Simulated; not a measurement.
The numbers below are computed, except where a source is named.
Initial-state core-level shifts of the berkelium ion Bk+ when its valence configuration changes from [Rn] 5f9 7s1. Code: a radial shooting solver on a logarithmic mesh with Libxc functionals. Model: Dirac Kohn-Sham, LDA (Slater exchange, Perdew-Wang correlation), spin-unpolarised, spherical densities, point nucleus; open shells are shared between the two j in proportion to 2j + 1. Shifts are changes of the shell-averaged eigenvalues in eV (positive: less bound).

[
 {"valence": "5f7 6d2 7s1", "2s": "-10.354", "4s": "-10.947", "4d": "-10.916", "6s": "-6.982"},
 {"valence": "5f8 7s2", "2s": "-6.304", "4s": "-6.552", "4d": "-6.543", "6s": "-4.870"},
 {"valence": "5f9 6d1", "2s": "+0.947", "4s": "+0.929", "4d": "+0.932", "6s": "+1.052"},
 {"valence": "5f7 6d2 7p1", "2s": "-11.829", "4s": "-12.421", "4d": "-12.390", "6s": "-8.454"},
 {"valence": "5f10", "2s": "+5.108", "4s": "+5.311", "4d": "+5.309", "6s": "+4.204"},
 {"valence": "5f8 7s1 7p1", "2s": "-7.837", "4s": "-8.078", "4d": "-8.070", "6s": "-6.408"},
 {"valence": "5f6 6d3 7p1", "2s": "-17.528", "4s": "-18.476", "4d": "-18.418", "6s": "-11.891"},
 {"valence": "5f7 7s1 7p2", "2s": "-16.466", "4s": "-16.984", "4d": "-16.956", "6s": "-13.020"},
 {"valence": "5f9 7p1", "2s": "-1.524", "4s": "-1.513", "4d": "-1.514", "6s": "-1.571"}
]

Timing: 10 timed runs behind this needed 0.25 to 0.29 s of wall time each (median 0.26 s), on one thread (processor not recorded).
